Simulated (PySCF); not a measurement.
The same groups moved round the core (norbornane vinyl). Gas-phase values, no solvent. One relaxed conformer stands for each flexible species; it need not be the lowest. Strings in code marks are SMILES.

Calculation: TPSSh-D3(BJ)/def2-TZVP // PBE0-D3(BJ)/def2-SVP run with PySCF. 

| species | LUMO (eV) | S1 oscillator strength |
|---|---|---|
| `C1[C@]2(C=C)CC[C@H](C1)C2` (C–C–C–C torsion 119°) | 0.00 | 0.008 |
| `[C@H]1(C=C)[C@H]2CC[C@@H]1CC2` (C–C–C–C torsion 126°) | -0.09 | 0.007 |
| `C=C[C@@H]1C[C@@H]2CC[C@H]1C2` (C–C–C–C torsion 128°) | (withheld) | 0.013 |

Problem. Complete the blanks.

Solution. 
- `C=C[C@@H]1C[C@@H]2CC[C@H]1C2` (C–C–C–C torsion 128°), LUMO (eV): -0.05
